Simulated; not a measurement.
A set of 12 reactions (ligand exchange), with CCSD(T)/CBS values in kJ/mol:

| reaction | ΔE |
| --- | --- |
| `C[S][Cd][NH2]` + `O[SiH3]` → `[NH2][Cd][O][SiH3]` + CH₃SH | 48.0 |
| `[CH3][AlH][CH2]S` + `O[SiH2][SiH3]` → `[CH3][AlH][O][SiH2][SiH3]` + CH₃SH | -150.6 |
| `[BH2][GeH2][O][SiH2]F` + H–F → `F[SiH2]F` + `[BH2][GeH2][OH]` | -20.8 |
| `C=[CH][Ga]([F])[F]` + HI → `[F][Ga]([F])[I]` + `C=C` | -108.5 |
| `[AlH2][SiH2]BC[SiH3]` + CH₃NH₂ → `CN[SiH2][AlH2]` + `BC[SiH3]` | -30.5 |
| `N#CB(N)O` + H–F → `NB(O)F` + `C#N` | -71.5 |
| `FC([SiH3])O[SiH3]` + `[CH3][Al]([OH])[SiH3]` → `[CH3][Al]([SiH3])[O][SiH3]` + `FCO[SiH3]` | -138.6 |
| `C[SiH2]C(Cl)Cl` + `CBS` → `CBS[SiH2]C` + `ClCCl` | -58.9 |
| `C[N](C)[Ge][OH]` + CH₃OH → `C[O][Ge][OH]` + `CNC` | -23.8 |
| `C[S][Sn][O][SiH3]` + `N[SiH](N)N` → `N[SiH](N)N[SiH3]` + `C[S][Sn][OH]` | 53.4 |
| `O[SiH2][SiH2][SnH3]` + `O[SiH3]` → `O[SiH2][SiH2]O[SiH3]` + `[SnH4]` | -54.1 |
| `[F][Sn]([Cl])([Cl])[Cl]` + `CC(C)N` → `CC(C)[NH][Sn]([Cl])([Cl])[Cl]` + H–F | 20.4 |

Calculated with an electronic-structure code (gas phase, PBE0-D4/def2-TZVP geometries, no zero-point term in ΔE). CCSD(T)/CBS adds triple-zeta CCSD(T) − MP2 to the extrapolated MP2 energy (def2 sets, frozen cores). This one scheme is used for every species. DFT in def2-TZVPP. B3LYP here is the variant with VWN-RPA as its local correlation; programs differ in this. def2 core potentials past Kr. For Cd, Ga, Ge, I, Sn outer-core shells are correlated without core-valence functions, which leaves a few kJ/mol of doubt a bond. Scalar relativity is left out up to krypton. Each species was taken in one conformer, which may not be the lowest. Close contacts that the SMILES don't draw, and that count in the energies: S···Al 2.50 Å in `[CH3][AlH][CH2]S`.

Give the mean, mean absolute and largest difference (level minus CCSD(T)/CBS, kJ/mol) for: PBE-D4, r2SCAN-D4, PBE0-D4, B3LYP-D4, ωB97X-V, B2PLYP, PBE0, HF/def2-TZVPP, MP2/def2-TZVPP, SCS-MP2/def2-TZVPP, CCSD/def2-TZVPP, CCSD(T)/def2-TZVPP, HF/def2-QZVPP, MP2/CBS(def2). (Best estimate.)

The program gave:
```json
{"level": "PBE-D4", "mean": "6.4", "mean absolute": "8.8", "largest": "19.1"}
{"level": "r2SCAN-D4", "mean": "0.8", "mean absolute": "4.8", "largest": "15.8"}
{"level": "PBE0-D4", "mean": "3.4", "mean absolute": "5.5", "largest": "11.2"}
{"level": "B3LYP-D4", "mean": "-1.3", "mean absolute": "3.8", "largest": "11.5"}
{"level": "ωB97X-V", "mean": "-1.7", "mean absolute": "4.8", "largest": "15.4"}
{"level": "B2PLYP", "mean": "-2.5", "mean absolute": "6.0", "largest": "18.1"}
{"level": "PBE0", "mean": "3.4", "mean absolute": "7.0", "largest": "19.3"}
{"level": "HF/def2-TZVPP", "mean": "-11.8", "mean absolute": "19.8", "largest": "36.5"}
{"level": "MP2/def2-TZVPP", "mean": "-2.3", "mean absolute": "3.1", "largest": "-10.6"}
{"level": "SCS-MP2/def2-TZVPP", "mean": "-4.5", "mean absolute": "5.0", "largest": "-13.7"}
{"level": "CCSD/def2-TZVPP", "mean": "-3.1", "mean absolute": "4.2", "largest": "-10.8"}
{"level": "CCSD(T)/def2-TZVPP", "mean": "-1.4", "mean absolute": "2.2", "largest": "-7.4"}
{"level": "HF/def2-QZVPP", "mean": "-12.3", "mean absolute": "21.3", "largest": "40.7"}
{"level": "MP2/CBS(def2)", "mean": "-0.9", "mean absolute": "3.6", "largest": "-9.2"}
```

The largest T1 diagnostic in the set is 0.016, for `C[S][Sn][OH]` (customary mark 0.02).

CCSD(T)/CBS is a level of theory with its own doubt, and the functionals carry their triple-zeta basis error, so these figures describe this set and don't rank the functionals.

Wall-clock times of runs on species here (2 to 16 atoms): PBE-D4/def2-TZVPP single point (44 runs), 0.2 to 6 s each on 2 to 4 threads, plus one NVIDIA H100 GPU for 2 of the runs; B3LYP-D4/def2-TZVPP single point (44 runs), 0.25 to 9.5 s each on 2 to 4 threads, plus one NVIDIA H100 GPU for 2 of the runs; wB97X-V/def2-TZVPP single point (44 runs), 0.4 to 15 s each on 2 to 4 threads, plus one NVIDIA H100 GPU for 2 of the runs; CCSD(T)/def2-QZVPP single point (10 runs), 0.75 to 87 s each on 2 to 4 threads, plus one NVIDIA H100 GPU for 3 of the runs; MP2/def2-QZVPP single point (34 runs), 4.3 to 47 s each on 2 to 4 threads, plus one NVIDIA H100 GPU for 2 of the runs; PBE0-D4/def2-TZVP vibrational analysis (35 runs), 1.2 s to 4.5 min each on 2 to 4 threads, plus one NVIDIA H100 GPU for one of the runs. They ran on various AMD EPYC, Arm Neoverse and Intel Xeon processors (where recorded). Some hosts and some GPUs were shared, so the times are rough. The program was a development build.
